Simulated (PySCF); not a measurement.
The aim was a calculation of C4H5 (SMILES [CH]1[C@@H]2C[C@H]12), doublet, geometry from GFN2-xTB with M06/def2-SVP in PySCF.

The PySCF input:
```python
from pyscf import gto, scf, dft

mol = gto.Mole()
mol.atom = '''
    C    -0.011048    1.152992    0.292681
    C     0.006069   -1.071617    0.362843
    C     0.777923    0.051757   -0.247030
    C    -0.775309    0.039481   -0.257303
    H    -0.016569    2.162854   -0.079261
    H    -0.000459   -1.149501    1.442906
    H     0.016990   -2.032726   -0.139902
    H     1.484404    0.003521   -1.055676
    H    -1.470182   -0.019829   -1.075216
'''
mol.basis = 'def2-svp'
mol.charge = 0
mol.spin = 1
mol.verbose = 4
mol.build()

mf = dft.UKS(mol)
mf.xc = 'm06'
mf.grids.level = 0
mf.kernel()
mf.analyze()
```

It wrote (shortened):

```
PySCF version 2.14.0

[INPUT] verbose = 4
[INPUT] num. atoms = 9
[INPUT] num. electrons = 29
[INPUT] charge = 0
[INPUT] spin (= nelec alpha-beta = 2S) = 1
[INPUT] symmetry False subgroup None
[INPUT] Mole.unit = angstrom
[INPUT] Symbol           X                Y                Z      unit          X                Y                Z       unit  Magmom
[...]
nuclear repulsion = 108.897973485052
number of shells = 39
number of NR pGTOs = 131
number of NR cGTOs = 81
basis = def2-svp
ecp = {}

******** <class 'pyscf.dft.uks.UKS'> ********
method = UKS
initial guess = minao
damping factor = 0
level_shift factor = 0
DIIS = <class 'pyscf.scf.diis.CDIIS'>
diis_start_cycle = 1
diis_space = 8
diis_damp = 0
SCF conv_tol = 1e-09
SCF conv_tol_grad = None
SCF max_cycles = 50
direct_scf = True
direct_scf_tol = 1e-13
number electrons alpha = 15  beta = 14
XC library pyscf.dft.libxc version 7.1.2
    S. Lehtola, C. Steigemann, M. J. T. Oliveira, and M. A. L. Marques,  SoftwareX 7, 1–5 (2018)
XC functionals = m06
    Y. Zhao and D. G. Truhlar,  Theor. Chem. Acc. 120, 215 (2008)
    Y. Zhao and D. G. Truhlar,  Theor. Chem. Acc. 120, 215 (2008)
radial grids:
    Treutler-Ahlrichs [JCP 102, 346 (1995); DOI:10.1063/1.469408] (M4) radial grids

becke partition: Becke, JCP 88, 2547 (1988); DOI:10.1063/1.454033
pruning grids: <function nwchem_prune>
grids dens level: 0
symmetrized grids: False
atomic radii adjust function: <function treutler_atomic_radii_adjust>
small_rho_cutoff = 0
Set gradient conv threshold to 3.16228e-05
tot grids = 7448
init E= -155.708815587755

cycle= 1 E= -154.956319940455  delta_E= 0.752  |g|= 0.183  |ddm|=  2.3
cycle= 2 E= -154.958096756173  delta_E= -0.00178  |g|= 0.212  |ddm|= 0.695
cycle= 3 E= -154.982276144766  delta_E= -0.0242  |g|= 0.0222  |ddm|= 0.38
cycle= 4 E= -154.982903706411  delta_E= -0.000628  |g|= 0.0178  |ddm|= 0.0728
cycle= 5 E= -154.983119625672  delta_E= -0.000216  |g|= 0.00725  |ddm|= 0.0327
cycle= 6 E= -154.983179339273  delta_E= -5.97e-05  |g|= 0.00265  |ddm|= 0.0195
cycle= 7 E= -154.983185465216  delta_E= -6.13e-06  |g|= 0.000729  |ddm|= 0.00981
cycle= 8 E= -154.983185725786  delta_E= -2.61e-07  |g|= 0.000337  |ddm|= 0.00153
cycle= 9 E= -154.98318578608  delta_E= -6.03e-08  |g|= 0.000102  |ddm|= 0.000459
cycle= 10 E= -154.983185793745  delta_E= -7.66e-09  |g|= 3.1e-05  |ddm|= 0.000231
cycle= 11 E= -154.983185794404  delta_E= -6.59e-10  |g|= 2.55e-05  |ddm|= 9.39e-05
[...]
converged SCF energy = -154.983185793897  <S^2> = 0.7535918  2S+1 = 2.0035886
Total Energy =                        -154.983185793896553
[...]
spin_pop of  3 C 2s        0.00148
spin_pop of  3 C 3s        0.00010
spin_pop of  3 C 2px       0.04253
spin_pop of  3 C 2py      -0.00765
spin_pop of  3 C 2pz       0.03883
spin_pop of  3 C 3px       0.00170
spin_pop of  3 C 3py       0.00009
spin_pop of  3 C 3pz       0.00039
spin_pop of  3 C 3dxy      0.00008
spin_pop of  3 C 3dyz      0.00032
spin_pop of  3 C 3dz^2     0.00027
spin_pop of  3 C 3dxz      0.00001
spin_pop of  3 C 3dx2-y2   -0.00001
spin_pop of  4 H 1s       -0.01236
spin_pop of  4 H 2s        0.00066
spin_pop of  4 H 2px      -0.00002
spin_pop of  4 H 2py       0.00011
spin_pop of  4 H 2pz       0.00050
spin_pop of  5 H 1s        0.01849
spin_pop of  5 H 2s        0.00150
spin_pop of  5 H 2px      -0.00001
spin_pop of  5 H 2py      -0.00001
spin_pop of  5 H 2pz       0.00002
spin_pop of  6 H 1s       -0.00170
spin_pop of  6 H 2s       -0.00002
spin_pop of  6 H 2px      -0.00000
spin_pop of  6 H 2py      -0.00000
spin_pop of  6 H 2pz       0.00000
spin_pop of  7 H 1s        0.00060
spin_pop of  7 H 2s        0.00024
spin_pop of  7 H 2px       0.00022
spin_pop of  7 H 2py       0.00002
spin_pop of  7 H 2pz       0.00013
spin_pop of  8 H 1s        0.00073
spin_pop of  8 H 2s        0.00023
spin_pop of  8 H 2px       0.00022
spin_pop of  8 H 2py       0.00002
spin_pop of  8 H 2pz       0.00013
 ** Mulliken Spin Density (per atom)  **
spin density of  0 C =      0.82479
spin density of  1 C =      0.00949
spin density of  2 C =      0.07785
spin density of  3 C =      0.07816
spin density of  4 H =     -0.01111
spin density of  5 H =      0.01999
spin density of  6 H =     -0.00172
spin density of  7 H =      0.00121
spin density of  8 H =      0.00133
 ** Mulliken pop alpha/beta on meta-lowdin orthogonal AOs **
 ** Mulliken pop       alpha | beta **
In total            15.00000 | 14.00000
 ** Mulliken atomic charges   ( Nelec_alpha | Nelec_beta ) **
charge of  0C =     -0.18615  (     3.50547      2.68068 )
charge of  1C =     -0.17352  (     3.09151      3.08202 )
charge of  2C =     -0.08237  (     3.08011      3.00226 )
charge of  3C =     -0.08220  (     3.08018      3.00202 )
charge of  4H =      0.10526  (     0.44182      0.45292 )
charge of  5H =      0.09869  (     0.46065      0.44066 )
charge of  6H =      0.09630  (     0.45099      0.45271 )
charge of  7H =      0.11184  (     0.44468      0.44347 )
charge of  8H =      0.11216  (     0.44458      0.44325 )
Dipole moment(X, Y, Z, Debye):  0.01054, -0.51958, -1.41995
```

### Question
Why isn't this the intended calculation, and what should change?

### Answer
grids.level = 0 is too coarse. The run ends without an error, but with the wrong result: -154.98319 Eh against -155.04627 Eh for the correct input (39.59 kcal/mol). Signs: electrons on the grid 28.994 in place of 29.000. Mend: leave the default.
```diff
 mf.xc = 'm06'
-mf.grids.level = 0
 mf.kernel()
```
